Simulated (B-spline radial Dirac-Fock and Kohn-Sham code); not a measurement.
**Magnetic form factor of the 5f shell of Fm⁺**

System: the Fm⁺ ion, configuration [Rn] 5f12 6d1 (not the ground configuration).

Input of the calculation (task.json; shells as n, l, electrons):

```json
{"items": [{
  "Z": 100,
  "q": 1,
  "cfg": [[1, 0, 2], [2, 0, 2], [2, 1, 6], [3, 0, 2], [3, 1, 6], [3, 2, 10], [4, 0, 2], [4, 1, 6], [4, 2, 10], [4, 3, 14], [5, 0, 2], [5, 1, 6], [5, 2, 10], [5, 3, 12], [6, 0, 2], [6, 1, 6], [6, 2, 1]],
  "A": 257,
  "rrms": 5.8852,
  "do": ["scatter"],
  "s": [0.0, 0.04, 0.05, 0.06, 0.08, 0.1, 0.13, 0.16, 0.21, 0.26, 0.34, 0.43, 0.55, 0.71, 0.91, 1.16, 1.49, 1.91, 2.45, 3.13, 4.01, 5.14, 6.58],
  "pz": [0, 0.1, 0.2, 0.3, 0.4, 0.5, 0.6, 0.8, 1.0, 1.2, 1.4, 1.6, 1.8, 2.0, 2.5, 3.0, 4.0, 5.0, 7.0, 10.0, 15.0, 20.0, 30.0, 40.0, 60.0, 100.0],
  "hv_scatter": [5000, 8047.8, 17479.3, 30000, 50000, 100000, 200000, 500000]
}]}
```

Command: `python xray_run.py task.json out`

The computed values come from a radial finite-basis atomic code: relativistic Hartree-Fock (Dirac-Fock) wave functions, averaged over the configuration. ⟨j_K⟩ is the integral of the 5f radial density with the spherical Bessel function j_K(4πsr), s = sin θ/λ.

```
s (Å⁻¹)     ⟨j0⟩     ⟨j2⟩    ⟨j4⟩    ⟨j6⟩
      0   1.0000   0.0000  0.0000  0.0000
   0.04   0.9825   0.0070  0.0000  0.0000
   0.05   0.9728   0.0108  0.0001  0.0000
   0.06   0.9612   0.0153  0.0001  0.0000
   0.08   0.9324   0.0265  0.0004  0.0000
    0.1   0.8971   0.0399  0.0009  0.0000
   0.13   0.8342   0.0629  0.0024  0.0001
   0.16   0.7627   0.0878  0.0049  0.0003
   0.21   0.6341   0.1286  0.0118  0.0010
   0.26   0.5056   0.1635  0.0218  0.0025
   0.34   0.3223   0.1996  0.0421  0.0072
   0.43   0.1665   0.2096  0.0661  0.0156
   0.55   0.0422   0.1856  0.0915  0.0298
   0.71  -0.0175   0.1247  0.1052  0.0485
   0.91  -0.0129   0.0539  0.0937  0.0629
   1.16   0.0144   0.0067  0.0596  0.0632
   1.49   0.0259  -0.0037  0.0202  0.0447
```

Radial moments of the shell: ⟨r²⟩ = 1.502, ⟨r⁴⟩ = 5.187, ⟨r⁶⟩ = 39.77 in powers of bohr.
